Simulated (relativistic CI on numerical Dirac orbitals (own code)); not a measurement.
**Bk⁵⁹⁺: computed level list**

Computed by Dirac-Coulomb-Breit CI, KLI orbitals optimised for each configuration, model QED (radiative potential, 1s self-energy scaled to tabulated hydrogen-like ionisation energies), unscaled Slater integrals (own radial code, finite nucleus).

Configuration list (outside the closed core [Ar] 3d10): 4s²4p⁶4d², 4s²4p⁶4d4f, 4s²4p⁵4d³, 4s²4p⁵4d²4f, 4s4p⁶4d³, 4s4p⁶4d²4f, 4s²4p⁶4f5s, 4s²4p⁶4d5s, 4s²4p⁶4d5p, 4s²4p⁶4f², 4s²4p⁵4f³, 4s4p⁶4f³, 4s²4p⁶4f5p, 4s²4p⁵4f²5p, 4s4p⁶4f²5p. Double excitations out of closed p, d and f shells are left out; levels of such configurations are missing from the list, as are those of other unlisted configurations, and high levels can miss mixing partners.

The lowest level is 4s²4p⁶4d² ³F2, with 70 % of that term; Hund's rules for 4s²4p⁶4d² give ³F with J = 2, in agreement.

| No. | Configuration | Term | J | E (cm⁻¹) | % | Next component (%) | jj configuration (%) |
| --- | --- | --- | --- | --- | --- | --- | --- |
| 1 | 4s²4p⁶4d² | ³F | 2 | 0 | 70 | 25 ¹D | 4d3/2^2 (99) |
| 2 | 4s²4p⁶4d² | ³P | 0 | 111039 | 66 | 34 ¹S | 4d3/2^2 (99) |
| 3 | 4s²4p⁶4d² | ³F | 3 | 615819 | 100 |  | 4d3/2 4d5/2 (100) |
| 4 | 4s²4p⁶4d² | ³P | 2 | 663301 | 50 | 27 ¹D | 4d3/2 4d5/2 (99) |
| 5 | 4s²4p⁶4d² | ³P | 1 | 682136 | 99 |  | 4d3/2 4d5/2 (99) |
| 6 | 4s²4p⁶4d² | ¹G | 4 | 683286 | 75 | 25 ³F | 4d3/2 4d5/2 (99) |
| 7 | 4s²4p⁶4d² | ³F | 4 | 1270013 | 75 | 25 ¹G | 4d5/2^2 (99) |
| 8 | 4s²4p⁶4d² | ¹D | 2 | 1309470 | 47 | 46 ³P | 4d5/2^2 (99) |
| 9 | 4s²4p⁶4d² | ¹S | 0 | 1425814 | 66 | 34 ³P | 4d5/2^2 (99) |
| 10 | 4s²4p⁵4d³ | ³D° | 2 | 2000811 | 28 | 17 ⁵F° | 4p3/2^3 4d3/2^3 (98) |
| 11 | 4s²4p⁵4d³ | ⁵D° | 1 | 2034059 | 25 | 23 ³P° | 4p3/2^3 4d3/2^3 (96) |
| 12 | 4s²4p⁵4d³ | ³P° | 0 | 2044883 | 49 | 44 ⁵D° | 4p3/2^3 4d3/2^3 (99) |
| 13 | 4s²4p⁵4d³ | ³F° | 3 | 2059548 | 26 | 18 ³G° | 4p3/2^3 4d3/2^3 (99) |
| 14 | 4s²4p⁵4d³ | ⁵F° | 3 | 2562231 | 37 | 22 ⁵D° | 4p3/2^3 4d3/2^2 4d5/2 (98) |
| 15 | 4s²4p⁵4d³ | ⁵S° | 2 | 2593859 | 26 | 23 ³P° | 4p3/2^3 4d3/2^2 4d5/2 (98) |
| 16 | 4s²4p⁵4d³ | ⁵G° | 4 | 2596675 | 31 | 22 ³F° | 4p3/2^3 4d3/2^2 4d5/2 (99) |
| 17 | 4s²4p⁵4d³ | ⁵D° | 2 | 2624371 | 38 | 34 ³F° | 4p3/2^3 4d3/2^2 4d5/2 (97) |
| 18 | 4s²4p⁵4d³ | ⁵D° | 1 | 2629141 | 40 | 34 ³D° | 4p3/2^3 4d3/2^2 4d5/2 (99) |
| 19 | 4s²4p⁵4d³ | ³G° | 5 | 2641221 | 33 | 33 ³H° | 4p3/2^3 4d3/2^2 4d5/2 (98) |
| 20 | 4s²4p⁵4d³ | ⁵D° | 0 | 2643045 | 40 | 38 ³P° | 4p3/2^3 4d3/2^2 4d5/2 (97) |
| 21 | 4s²4p⁵4d³ | ³G° | 3 | 2645841 | 44 | 21 ³F° | 4p3/2^3 4d3/2^2 4d5/2 (98) |
| 22 | 4s²4p⁵4d³ | ³F° | 4 | 2646234 | 29 | 21 ³H° | 4p3/2^3 4d3/2^2 4d5/2 (98) |
| 23 | 4s²4p⁵4d³ | ³H° | 6 | 2647568 | 42 | 26 ³I° | 4p3/2^3 4d3/2^2 4d5/2 (99) |
| 24 | 4s²4p⁵4d³ | ³G° | 4 | 2686979 | 34 | 23 ³F° | 4p3/2^3 4d3/2^2 4d5/2 (99) |
| 25 | 4s²4p⁵4d³ | ³D° | 2 | 2694143 | 33 | 24 ⁵D° | 4p3/2^3 4d3/2^2 4d5/2 (98) |
| 26 | 4s²4p⁵4d³ | ³S° | 1 | 2695310 | 32 | 26 ³P° | 4p3/2^3 4d3/2^2 4d5/2 (98) |
| 27 | 4s²4p⁵4d³ | ³G° | 3 | 2704327 | 27 | 22 ³F° | 4p3/2^3 4d3/2^2 4d5/2 (97) |
| 28 | 4s²4p⁵4d³ | ¹H° | 5 | 2736806 | 31 | 31 ³G° | 4p3/2^3 4d3/2^2 4d5/2 (99) |
| 29 | 4s²4p⁵4d³ | ³G° | 3 | 2764128 | 43 | 22 4s²4p⁶4d4f ³G° | 4p3/2^3 4d3/2^2 4d5/2 (66) |
| 30 | 4s²4p⁵4d³ | ³F° | 4 | 2780515 | 41 | 19 ⁵D° | 4p3/2^3 4d3/2^2 4d5/2 (98) |

Energies count from the lowest computed level; ° marks odd parity. Filled j subshells are mostly left out of the jj labels.

The mean weight of the leading LS term, summed over parents, in these 30 levels is 46 %, and that of the leading jj configuration (from the same eigenvectors) 97 %, so jj coupling describes them better and the LS labels are nominal.

At this charge energies of transitions that change n are usually good to better than 1 %, and those within a shell (Δn = 0) to a few per cent.

LS names give the leading component of a level, which can be under half, so a name can repeat, a term be missing and a line seem to break the LS rules.

The run behind this needed 2.1 s on one thread of Arm Neoverse N1. The host was shared with other jobs, which can slow a run.
